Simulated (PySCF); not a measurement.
## How the electrostatic solvation energy scales with the dielectric constant

System: ethyl(fluoro)silanol, C2H7FOSi (SMILES CC[SiH](O)F), singlet, geometry from GFN2-xTB. Level: PBE/6-31G in PySCF. Sums are taken with unrounded values, so a last digit can differ.

IEF-PCM at a fixed geometry gives E(solvent) - E(gas) = -8.85 kcal/mol in water (ε = 78.3553). Other solvents: 2-propanol (ε = 19.264), toluene (ε = 2.3741), n-hexane (ε = 1.8819).

### Question
Estimate the other solvents by scaling with f(ε) = (ε - 1)/(2ε + 1) (Onsager, for a dipole).

### Answer
f = 0.4905 for water; each estimate is -8.85 × f(ε)/0.4905.
| solvent | f(ε) | estimate (kcal/mol) | IEF-PCM run (kcal/mol) |
|---|---|---|---|
| 2-propanol | 0.4621 | -8.34 | -8.26 |
| toluene | 0.2390 | -4.32 | -4.00 |
| n-hexane | 0.1851 | -3.34 | -3.05 |
The scaling leaves out higher multipoles, the cavity's shape and the solute's polarisation. Cavity and dispersion terms are in neither column.
